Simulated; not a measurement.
Geometry optimisation, DFT PBE-D3(BJ), scalar-relativistic, plane waves, PAW.

input.yaml

```yaml
crystal:
  lattice:
    - [9.864, 0.0, 0.0]
    - [-4.932, 8.542475, 0.0]
    - [0.0, 0.0, 13.0]
  atoms:
    - { symbol: C, position: [0.0, 0.0, 0.07692308] }
    - { symbol: C, position: [0.16666666, 0.08333333, 0.07692308] }
    - { symbol: C, position: [-1.0e-08, 0.24999999, 0.07692308] }
    - { symbol: C, position: [0.16666666, 0.33333332, 0.07692308] }
    - { symbol: C, position: [-1.0e-08, 0.49999998, 0.07692308] }
    - { symbol: C, position: [0.16666665, 0.5833333, 0.07692308] }
    - { symbol: C, position: [-2.0e-08, 0.74999996, 0.07692308] }
    - { symbol: C, position: [0.16666665, 0.83333329, 0.07692308] }
    - { symbol: C, position: [0.25, 0.0, 0.07692308] }
    - { symbol: C, position: [0.41666666, 0.08333333, 0.07692308] }
    - { symbol: C, position: [0.24999999, 0.24999999, 0.07692308] }
    - { symbol: C, position: [0.41666666, 0.33333332, 0.07692308] }
    - { symbol: C, position: [0.24999999, 0.49999998, 0.07692308] }
    - { symbol: C, position: [0.41666665, 0.5833333, 0.07692308] }
    - { symbol: C, position: [0.24999998, 0.74999996, 0.07692308] }
    - { symbol: C, position: [0.41666665, 0.83333329, 0.07692308] }
    - { symbol: C, position: [0.5, 0.0, 0.07692308] }
    - { symbol: C, position: [0.66666666, 0.08333333, 0.07692308] }
    - { symbol: C, position: [0.49999999, 0.24999999, 0.07692308] }
    - { symbol: C, position: [0.66666666, 0.33333332, 0.07692308] }
    - { symbol: C, position: [0.49999999, 0.49999998, 0.07692308] }
    - { symbol: C, position: [0.66666665, 0.5833333, 0.07692308] }
    - { symbol: C, position: [0.49999998, 0.74999996, 0.07692308] }
    - { symbol: C, position: [0.66666665, 0.83333329, 0.07692308] }
    - { symbol: C, position: [0.75, 0.0, 0.07692308] }
    - { symbol: C, position: [0.91666666, 0.08333333, 0.07692308] }
    - { symbol: C, position: [0.74999999, 0.24999999, 0.07692308] }
    - { symbol: C, position: [0.91666666, 0.33333332, 0.07692308] }
    - { symbol: C, position: [0.74999999, 0.49999998, 0.07692308] }
    - { symbol: C, position: [0.91666665, 0.5833333, 0.07692308] }
    - { symbol: C, position: [0.74999998, 0.74999996, 0.07692308] }
    - { symbol: C, position: [0.91666665, 0.83333329, 0.07692308] }
    - { symbol: F, position: [0.13888889, 0.11111111, 0.17538462] }
    - { symbol: H, position: [0.44444444, 0.22222221, 0.15230769] }
basis:
  ecutwfc: 420.0
kpoints:
  mp_grid: { grid: [2, 2, 1] }
hamiltonian:
  xc: pbe
  dispersion: d3bj
scf:
  occupations: { method: fermi_dirac, width: 0.02 }
  lower_state_search: "off"
relax:
  f_tol: 0.03
  max_steps: 60
  adjacent_minimum: "off"
output:
  write_density: true
  write_potential: true
  elf: true
  volumetric_format: npy
```

Launched with:

```bash
$ dft run input.yaml --threads 2 --pin off --max-ram 5120MiB --backend cpu --events-out ev --progress --plain --runs-dir out
```

Q: Where does it end, and by what steps?

A: The run converged. The force dipped under the threshold on the way, but the program's further checks kept it going. Limits of this set-up: slab without dipole correction, a typed lattice constant that wasn't relaxed here. After 10 steps the energy has fallen by 5.022 eV; F33 moved furthest, 0.77 Å. The start is strongly strained (largest force component 12 eV/Å).

```
step  energy less start (eV)  largest force component (eV/Å)  accepted
   0                  0.0000                          12.406       yes
   1                 -2.8040                           6.056       yes
   2                 -4.2386                           1.652       yes
   3                 -4.7424                           0.596       yes
   4                 -4.9670                           0.354       yes
   5                 -5.0128                           0.345       yes
   6                 -5.0173                           0.281       yes
   7                 -5.0215                           0.112       yes
   8                 -5.0219                           0.110       yes
   9                 -5.0222                           0.006       yes
  10                 -5.0222                           0.006       yes
```

```xyz
34
Lattice="9.8640 0.0000 0.0000 -4.9320 8.5425 0.0000 0.0000 0.0000 13.0000" Properties=species:S:1:pos:R:3
C -0.047 -0.013 1.039
C 1.206 0.710 1.392
C -1.256 2.139 0.930
C -0.025 2.851 0.925
C -2.486 4.274 0.868
C -1.256 4.984 0.836
C -3.720 6.406 0.930
C -2.487 7.117 0.924
C 2.466 -0.013 1.056
C 3.668 0.674 1.066
C 1.209 2.163 1.056
C 2.406 2.861 1.067
C -0.025 4.271 0.850
C 1.206 4.983 0.855
C -1.257 6.407 0.850
C -0.026 7.116 0.855
C 4.905 -0.007 0.939
C 6.139 0.710 0.943
C 3.680 2.139 1.384
C 4.941 2.867 1.034
C 2.434 4.272 0.939
C 3.672 4.982 0.943
C 1.206 6.405 0.845
C 2.436 7.116 0.884
C 7.365 -0.001 0.909
C 8.609 0.706 0.959
C 6.143 2.145 0.955
C 7.384 2.850 0.895
C 4.917 4.268 0.955
C 6.148 4.990 0.895
C 3.670 6.400 0.909
C 4.904 7.124 0.959
F 1.197 0.705 2.908
H 3.694 2.146 2.503
```

Whether the end is a true minimum wasn't checked by a vibrational analysis.

Time of the run: 59 s on 2 threads of AMD EPYC 9R45 96-Core Processor (Zen 5), with other jobs on the host, peak memory 1.8 GiB.
